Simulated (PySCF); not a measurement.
Removing an electron from `FC(F)(F)Br`

Species: CBrF3.
Z-matrix (Å and degrees, PBE0-D3(BJ)/def2-SVP geometry), rows numbered from 1:
```
F 
C   1  1.3179
F   2  1.3178  1  108.92
F   2  1.3176  1  108.96  3  -118.72
Br  2  1.9312  1  110.01  3   120.66
```

Level: wB97X-D/def2-SVPD (PySCF). Frontier orbitals with their largest atomic shares (Löwdin; up to four atoms above 4 %):

| orbital | ε (eV) | main atoms |
| --- | --- | --- |
| HOMO−3 | -14.76 | F3 33 %, F1 33 %, F4 33 % |
| HOMO−2 | -13.43 | Br5 44 %, F4 14 %, F1 14 %, F3 14 % |
| HOMO−1 | -11.17 | ? |
| HOMO | -11.17 | ? |
| LUMO | 0.62 | Br5 62 %, C2 26 %, F1 4 %, F3 4 % |
| LUMO+1 | 2.34 | Br5 56 %, C2 23 %, F4 7 %, F1 7 % |
| LUMO+2 | 2.76 | Br5 73 %, F4 8 %, F1 8 %, F3 8 % |

What vertical ionisation energy does ΔSCF give, and how far is −ε(HOMO) from it?

ΔSCF: 12.00 eV (1157 kJ/mol; threshold wavelength 103.4 nm); ⟨S²⟩ of the doublet left behind is 0.753, against 0.75 for a pure doublet. −ε(HOMO) is 11.17 eV, 0.83 eV below it. In exact Kohn–Sham theory the two would be equal; wB97X-D (range-separated hybrid) falls short of its own ΔSCF value by 7 %. Holes in the HOMO−1 and HOMO−2 were tried too where these lie within 1.2 eV of the HOMO; the lowest converged state counts.

On which atoms does the HOMO lie?

HOMO: Br5 86 %, C2 6 %, F4 4 %; HOMO−1: Br5 86 %, C2 6 %. These 2 orbitals lie within 0.02 eV of one another; within a degenerate set any mixture serves as well, and the shares of a single orbital can change with the mixture. The HOMO−2 lies 2.26 eV lower.

How many of the 10 lowest singlet excitations (vertical TDDFT, same level) lie below the ionisation energy?

All 10; they run from 6.35 to 10.13 eV.

With α = 38.0 au, estimate the like-pair dispersion coefficient by London's formula C6 = (3/4)α²I.

I = 0.4408 Eh, so C6 ≈ 477 au, a rough estimate.

What total energies stand behind the ΔSCF value?

E(N) = -2911.20311 Eh and E(N − 1) = -2910.76229 Eh at the same geometry, 0.44082 Eh apart.

What kinetic energy would electrons from this vertical process carry with 118.2 nm light (10.49 eV)?

The photon is 1.51 eV short of the vertical value.

Isolated species at its PBE0-D3(BJ)/def2-SVP geometry, gas phase. The calculation is non-relativistic, for bromine too.

These values come from a run that also computed excited states and ΔSCF ions. Time: 19 s wall. Hardware: one thread of an Arm Neoverse V2, on a shared host.

The pairwise dispersion term of wB97X-D wasn't added to the energies; at a given geometry it leaves orbitals and properties as they are.
